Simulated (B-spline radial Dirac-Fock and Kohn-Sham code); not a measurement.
**Radiative decay of the M4 hole in Fm**

System: the free fermium atom in the configuration [Rn] 5f10 6d2 7s2 (not the ground configuration).

The run's input, task.json:

```json
{"items": [{
  "Z": 100,
  "q": 0,
  "cfg": [[1, 0, 2], [2, 0, 2], [2, 1, 6], [3, 0, 2], [3, 1, 6], [3, 2, 10], [4, 0, 2], [4, 1, 6], [4, 2, 10], [4, 3, 14], [5, 0, 2], [5, 1, 6], [5, 2, 10], [5, 3, 10], [6, 0, 2], [6, 1, 6], [6, 2, 2], [7, 0, 2]],
  "A": 257,
  "rrms": 5.8852,
  "do": ["binding", "quiet", "decay"],
  "holes": ["K", "L1", "L2", "L3", "M1", "M2", "M3", "M4", "M5", "N1", "N2", "N3", "N4", "N5", "N6", "N7"]
}]}
```

Run with: `python xray_run.py task.json out`

The computed values come from a radial finite-basis atomic code: independent-particle radiative and Coulomb Auger rates from relativistic LDA hole-state orbitals, with Dirac-Fock energies.

```
 line  multipole  energy (eV)  rate (s⁻¹)  share (%)
  Mζ2         E1       2995.3    1.90e+13       3.93
M4-N3         E1       3370.3    1.46e+12      0.303
   Mβ         E1       4163.4    4.20e+14       87.0
M4-O2         E1       4381.7    4.68e+12      0.970
M4-O3         E1       4477.4    3.66e+11     0.0757
M4-P2         E1       4723.5    8.43e+11      0.175
M4-O6         E1       4753.0    3.63e+13       7.52
```

The listed lines hold 99.9 % of the radiative rate. The radiative width is 0.318 eV in the length form and 0.320 eV in the velocity form; the two differ because the transition energies are not eigenvalue differences of the potential that gave the orbitals.
